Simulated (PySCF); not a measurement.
Y2(mu-F)2(F)4 (F₆Y₂), SMILES [F][Y]([F])[F].[F][Y]([F])[F] (of the two monomers; the molecule is their bridged dimer), neutral, multiplicity 1.

Geometry: B3LYP-D3(BJ)/def2-SVP. The def2 effective core potentials stand for the cores of Y; spin–orbit coupling is left out.

Calculation: PBE/def2-TZVP (PySCF).

Task: Estimate the frontier levels, gap, dipole moment. (An estimate is asked for; the answer gives what the named calculation found.)

Result: 
The highest occupied level comes out as -8.83 eV. The lowest empty level is -2.66 eV. The orbital gap is 6.17 eV and the dipole moment is 0.00 D. The quadrupole, principal values (traceless, Buckingham form, about the centre of nuclear charge) is -12.13, -10.86, 22.99 D·Å.
